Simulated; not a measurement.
At4+, configuration [Hg] 6p1.

Calculated with a radial shooting solver on a logarithmic mesh with Libxc functionals: scalar-relativistic Kohn-Sham, Slater X-alpha with alpha = 0.638, spin-polarised, spherical densities, point nucleus; open shells are filled with parallel spins first (spin-orbit coupling, left out, can overturn this in heavy ions).

Energy parts (hartree):
| part | energy |
|---|---|
| total | -22826.8768 |
| kinetic | 26098.0059 |
| electron-nucleus | -57130.2063 |
| Hartree | 8577.3809 |
| exchange | -372.0573 |

Orbitals (lengths in bohr, moments of r in powers of bohr; r(90%) holds 90 % of the orbital's charge):
orbital	occ.	eigenvalue (hartree)	r(90%)
1s up	1	-3523.176	0.0281
1s down	1	-3523.175	0.0281
2s up	1	-639.7252	0.100
2s down	1	-639.7248	0.100
2p up	3	-544.2792	0.0961
2p down	3	-544.2785	0.0961
3s up	1	-157.1080	0.244
3s down	1	-157.1074	0.244
3p up	3	-130.0485	0.252
3p down	3	-130.0478	0.252
3d up	5	-103.7113	0.237
3d down	5	-103.7107	0.237
4s up	1	-38.05746	0.521
4s down	1	-38.05648	0.521
4p up	3	-29.20047	0.563
4p down	3	-29.19940	0.563
4d up	5	-19.35160	0.605
4d down	5	-19.35042	0.605
4f up	7	-8.57131	0.659
4f down	7	-8.57003	0.659
5s up	1	-8.30082	1.12
5s down	1	-8.29804	1.12
5p up	3	-5.73696	1.28
5p down	3	-5.73347	1.28
5d up	5	-2.89918	1.65
5d down	5	-2.89057	1.64
6s up	1	-2.08730	2.59
6s down	1	-2.05017	2.57
6p up	1	-1.51738	3.12
6p down	0	-1.47083	3.11

The highest occupied level is 6p up at -41.290 eV. Spin moment in Bohr magnetons: 1.

Run time: the run behind this took 0.29 s of wall time on one thread (processor not recorded).
